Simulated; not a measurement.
Question: Cm4+, 92 electrons, occupied as [Rn] 5f6 (the NIST ground configuration). All-electron calculation, Dirac Kohn-Sham, BLYP, spin-unpolarised, spherical densities, finite nucleus; open shells fill j = l - 1/2 first; Fermi nuclear charge, rms radius 5.8153 fm. Program: a radial shooting solver on a logarithmic mesh with Libxc functionals. Some entries of the table are withheld. Estimate them.

orbital,occ.,eigenvalue (eV),<r^2> (bohr^2)
1s1/2,2,-128411.7,0.0002319
2s1/2,2,-24414.75,0.003390
2p1/2,2,-23610.10,0.002309
2p3/2,4,-18870.01,0.003469
3s1/2,2,-6279.704,0.02196
3p1/2,2,-5905.758,0.01961
3p3/2,4,-4801.463,0.02568
3d3/2,4,-4206.241,0.01916
3d5/2,6,-3987.713,0.02076
4s1/2,2,-1671.498,0.1009
4p1/2,2,-1499.358,0.09998
4p3/2,4,-1205.235,0.1265
4d3/2,4,-930.7989,0.1245
4d5/2,6,-877.5013,0.1327
4f5/2,6,-516.1389,0.1232
4f7/2,8,-501.7477,0.1271
5s1/2,2,-411.6415,0.4214
5p1/2,2,-342.3157,(1)
5p3/2,4,-268.8856,(2)
5d3/2,4,-166.7693,0.7043
5d5/2,6,-155.7611,0.7538
6s1/2,2,-93.8097,1.962
6p1/2,2,(3),2.381
6p3/2,4,(4),3.116
5f5/2,6,-46.0584,1.556
5f7/2,0,-44.5404,1.630

Answer: 
(1) 5p1/2 <r^2> (bohr^2): 0.4526
(2) 5p3/2 <r^2> (bohr^2): 0.5723
(3) 6p1/2 eigenvalue (eV): -72.6301
(4) 6p3/2 eigenvalue (eV): -59.6248

The calculation behind this took 0.26 s (wall time) on one thread (processor not recorded).
